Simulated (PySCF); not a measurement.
Isomers of C7H10N2S.

All values: PBE0/pcSseg-1 (PySCF) at GFN2-xTB geometries, gas phase, one conformer each.

(1) Rank by LUMO energy, highest first.
A. `[CH2:1]=[CH:2][CH2:3][n:4]1[cH:5][c:6]([S:7][CH3:8])[cH:9][n:10]1` with C1–C2–C3–N4 124°, C2–C3–N4–C5 -64°, C5–C6–S7–C8 -179°
B. `[CH2:1]=[CH:2][n:3]1[n:4][c:5]([CH3:6])[cH:7][c:8]1[S:9][CH3:10]` with C1–C2–N3–N4 0°, C7–C8–S9–C10 -1°
C. `[CH3:1][S:2][c:3]1[cH:4][n:5][n:6][c:7]([CH3:8])[c:9]1[CH3:10]` with C1–S2–C3–C4 1°
D. `[CH3:1][CH2:2][c:3]1[cH:4][cH:5][n:6][n:7][c:8]1[S:9][CH3:10]` with C1–C2–C3–C4 95°, N7–C8–S9–C10 1°
E. `[CH3:1][S:2][c:3]1[cH:4][cH:5][n:6][n:7]1[CH:8]1[CH2:9][CH2:10]1` with C1–S2–C3–C4 2°, N6–N7–C8–C9 36°

Results:

(1) E (0.52 eV), A (-0.11 eV), B (-0.49 eV), C (-1.04 eV), D (-1.25 eV).

All values together:

```tsv
SMILES	μ (D)	HOMO (eV)	LUMO (eV)	lowest IAO charge (e)	highest IAO charge (e)	lowest Hirshfeld charge (e)	highest Hirshfeld charge (e)
C=Cn1nc(C)cc1SC	2.83	-6.19	-0.49	-0.499 (C)	+0.175 (H)	-0.139 (N)	+0.059 (H)
CSc1cnnc(C)c1C	3.93	-6.38	-1.04	-0.506 (C)	+0.178 (H)	-0.119 (N/C)	+0.061 (C/H)
C=CCn1cc(SC)cn1	0.95	-5.80	-0.11	-0.503 (C)	+0.181 (H)	-0.149 (N)	+0.059 (H)
CCc1ccnnc1SC	2.90	-6.60	-1.25	-0.495 (C)	+0.174 (H)	-0.117 (C)	+0.060 (H)
CSc1ccnn1C1CC1	2.21	-6.09	0.52	-0.499 (C)	+0.174 (H)	-0.135 (N)	+0.059 (H)
```

Conformers: `[CH2:1]=[CH:2][n:3]1[n:4][c:5]([CH3:6])[cH:7][c:8]1[S:9][CH3:10]` with C1–C2–N3–N4 0°, C7–C8–S9–C10 -1°; `[CH3:1][S:2][c:3]1[cH:4][n:5][n:6][c:7]([CH3:8])[c:9]1[CH3:10]` with C1–S2–C3–C4 1°; `[CH2:1]=[CH:2][CH2:3][n:4]1[cH:5][c:6]([S:7][CH3:8])[cH:9][n:10]1` with C1–C2–C3–N4 124°, C2–C3–N4–C5 -64°, C5–C6–S7–C8 -179°; `[CH3:1][CH2:2][c:3]1[cH:4][cH:5][n:6][n:7][c:8]1[S:9][CH3:10]` with C1–C2–C3–C4 95°, N7–C8–S9–C10 1°; `[CH3:1][S:2][c:3]1[cH:4][cH:5][n:6][n:7]1[CH:8]1[CH2:9][CH2:10]1` with C1–S2–C3–C4 2°, N6–N7–C8–C9 36°.

Run times: 5 timed runs behind this (PBE0/pcSseg-1 NMR shielding; inputs of 20 atoms) took 43 s to 2.7 min of wall time each (median 47 s), on one thread of various AMD EPYC, Arm Neoverse and Intel Xeon processors (where recorded). Some hosts were shared, so the times are rough.
